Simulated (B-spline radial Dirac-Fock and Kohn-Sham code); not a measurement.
**Atomic fermium: differential elastic cross section for electrons at 62.7 eV**

Model: relativistic (Dirac) partial waves in the static field of the Dirac-Fock atom with Furness-McCarthy exchange, without polarisation or absorption potentials. Program: a radial atomic solver. Below a few hundred eV the neglected polarisation potential matters, most of all at small angles.

The run's input, task.json:

```json
{"items": [{
  "Z": 100,
  "q": 0,
  "cfg": [[1, 0, 2], [2, 0, 2], [2, 1, 6], [3, 0, 2], [3, 1, 6], [3, 2, 10], [4, 0, 2], [4, 1, 6], [4, 2, 10], [4, 3, 14], [5, 0, 2], [5, 1, 6], [5, 2, 10], [5, 3, 12], [6, 0, 2], [6, 1, 6], [7, 0, 2]],
  "A": 257,
  "rrms": 5.8852,
  "do": "elastic",
  "energies": [[62.7, 0]],
  "theta": [0, 10, 20, 30, 40, 50, 60, 70, 80, 90, 100, 110, 120, 130, 140, 150, 160, 170, 180]
}]}
```

Command: `python xray2_run.py task.json out`

| θ (°) | dσ/dΩ (Å²/sr) | Sherman function |
| --- | --- | --- |
| 0 | 42.8 | 0.000 |
| 10 | 26.6 | 0.014 |
| 20 | 8.01 | 0.048 |
| 30 | 1.80 | 0.114 |
| 40 | 0.486 | 0.086 |
| 50 | 0.179 | -0.183 |
| 60 | 0.0459 | -0.634 |
| 70 | 0.0279 | 0.119 |
| 80 | 0.0609 | 0.278 |
| 90 | 0.0663 | -0.086 |
| 100 | 0.0869 | -0.546 |
| 110 | 0.185 | -0.413 |
| 120 | 0.274 | -0.265 |
| 130 | 0.206 | -0.206 |
| 140 | 0.0383 | -0.248 |
| 150 | 0.0580 | 0.144 |
| 160 | 0.458 | 0.021 |
| 170 | 1.03 | 0.005 |
| 180 | 1.30 | 0.000 |

Question: What integrated cross sections go with this distribution?

Answer: The total elastic cross section is 11.6 Å², the first transport cross section 2.60 Å² and the second, weighted with (3/2) sin²θ, 2.66 Å². The mean deflection is ⟨1 − cos θ⟩ = 0.223, and 10 % of the collisions scatter beyond 90°.

On this grid of angles the cross section has minima near 70°, 140°, from interference among the few low partial waves with large phase shifts.

Values without a named source are computed, but for edge energies of neutral atoms, which are taken from tables.
